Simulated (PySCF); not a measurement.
Species: C4H6FO2Si (doublet state).
Z-matrix (Å and degrees, GFN2-xTB geometry), rows numbered from 1:
```
O 
C   1  1.1837
C   2  1.4974  1  134.07
C   3  1.4913  2  111.95  1   -13.05
F   4  1.3562  3  114.71  2   -93.99
C   4  1.3340  3  126.68  2    80.61
O   6  1.3413  4  121.04  3     5.09
Si  7  1.6351  6  131.42  4   177.93
H   3  1.0924  2  105.76  1   107.21
H   3  1.0914  2  108.74  1  -135.79
H   6  1.0817  4  120.58  3  -176.37
H   8  1.4648  7  109.65  6   -63.59
H   8  1.4621  7  110.71  6    56.62
H   8  1.4521  7   97.96  6   177.10
```

The hyperfine couplings belong to this conformer and change with its torsions.

As a line formula: `C(/C[C]=O)(F)=C/O[SiH3]` [radical].

Method: UKS B3LYP, pcH-1 on C F H O Si, non-relativistic, mean-field spin-orbit, GIAO in PySCF 2.14.0. Isolated species at its GFN2-xTB geometry (one conformer only). A GFN2-xTB geometry isn't a minimum of the functional, and hyperfine couplings can be far from their values at a DFT geometry. The SCF solution wasn't tested for stability.

Q: Match the computed a_iso(17O) values -40.9, -1.1 MHz with the sites O1; O7.

A: 
| site | a_iso (MHz) | ρ(0) (bohr⁻³) | position | distance from C2 (Å) | spin population | largest \|T\| (MHz) |
| --- | --- | --- | --- | --- | --- | --- |
| O1 | -40.9 | +0.0681 | 1 bond from C2 | 1.18 | +0.23 | 103.8 |
| O7 | -1.1 | +0.0019 | 4 bonds from C2 | 3.46 | +0.01 | 3.1 |

Q: Match the computed a_iso(13C) values +352.5, +152.7, +31.9, +7.4 MHz with the sites C2; C3; C4; C6.

A: 
```csv
site,a_iso (MHz),ρ(0) (bohr⁻³),position,distance from C2 (Å),spin population,largest |T| (MHz)
C2,+352.5,+0.3139,largest spin population,0.00,+0.65,99.7
C3,+152.7,+0.1359,1 bond from C2,1.50,+0.06,24.9
C4,+31.9,+0.0284,2 bonds from C2,2.48,0.00,9.1
C6,+7.4,+0.0066,3 bonds from C2,3.27,+0.06,9.1
```

Q: The isotropic 1H couplings, averaged over equivalent nuclei, are -5.5, -2.4, +0.2 MHz. Assign them to H9/H10; H11; H12/H13/H14.

A: 
| site | a_iso (MHz) | ρ(0) (bohr⁻³) | position | distance from C2 (Å) | bound to | spin population there | largest \|T\| (MHz) |
| --- | --- | --- | --- | --- | --- | --- | --- |
| H9/H10 | -5.5 | -0.0012 | 2 bonds from C2 | 2.10 | C3 | +0.06 | 14.4 |
| H11 | -2.4 | -0.0005 | 4 bonds from C2 | 4.20 | C6 | +0.06 | 3.6 |
| H12/H13/H14 | +0.2 | 0.0000 | 6 bonds from C2 | 5.48 | Si8 | 0.00 | 1.0 |

ρ(0) is the spin density at the nucleus and T the dipolar tensor; a_iso includes a spin–orbit part; entries for several nuclei are means. Largest spin populations (Mulliken): C2 (+0.65) and O1 (+0.23).

Means are taken over nuclei equivalent by connectivity, which assumes that they swap fast. The 1H value of -5.5 MHz is a mean of couplings from -10.1 to -0.9 MHz in this one geometry, not an average over conformers.

Timing: the PySCF run behind this (14 atoms in its input) took 68 s on one thread of Arm Neoverse V2, with a peak memory of 1 GiB. The host was shared with other jobs, which can slow a run.
